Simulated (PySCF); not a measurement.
Isomers of C6H9FOSi, from PBE0-D3(BJ)/def2-SVP geometry optimisation, gas phase (PySCF). One conformer each, no zero-point energy, no frequencies.

Problem. Which is lowest in electronic energy at this level?
A. `[CH3:1][C:2]#[C:3][Si@@H:4]1[O:5][CH2:6][CH2:7][C@H:8]1[F:9]` with C3–Si4–O5–C6 -114°, Si4–O5–C6–C7 21°, O5–C6–C7–C8 -41°, C6–C7–C8–F9 -75°: A = 2648, B = 720.7, C = 672.7 MHz, dipole 3.31 D
B. `[CH3:1][SiH:2]([CH3:3])[c:4]1[o:5][cH:6][cH:7][c:8]1[F:9]` with C1–Si2–C4–O5 60°: A = 2117, B = 1072, C = 773.0 MHz, dipole 0.83 D
C. `[CH3:1][C:2]#[C:3][Si@@H:4]1[O:5][CH2:6][CH2:7][C@@H:8]1[F:9]` with C3–Si4–O5–C6 -116°, Si4–O5–C6–C7 -26°, O5–C6–C7–C8 43°, C6–C7–C8–F9 77°: A = 2646, B = 783.6, C = 692.5 MHz, dipole 0.98 D

Solution. B. That is `C[SiH](c1c(cco1)F)C`, 13.8 kcal/mol below the next.

```csv
SMILES,mapped SMILES,E (Eh),relative (kcal/mol),relative (kJ/mol),dipole (D)
C[SiH](C)c1occc1F,[CH3:1][SiH:2]([CH3:3])[c:4]1[o:5][cH:6][cH:7][c:8]1[F:9],-697.65517,0.0,0.0,0.83
CC#C[Si@@H]1OCC[C@H]1F,[CH3:1][C:2]#[C:3][Si@@H:4]1[O:5][CH2:6][CH2:7][C@H:8]1[F:9],-697.63310,13.8,57.9,3.31
CC#C[Si@@H]1OCC[C@@H]1F,[CH3:1][C:2]#[C:3][Si@@H:4]1[O:5][CH2:6][CH2:7][C@@H:8]1[F:9],-697.63185,14.6,61.2,0.98
```

As drawn, the lowest has an aromatic ring, which the highest lacks; the highest has a C≡C bond and an Si–O bond, which the lowest lacks.

Time and hardware: 3 timed runs behind this (PBE0-D3(BJ)/def2-SVP geometry optimisation; inputs of 18 atoms) needed 2.1 to 3.9 min of wall time each, on one thread of AMD EPYC 7R43 or Arm Neoverse N1. The hosts were shared, so the times are rough.
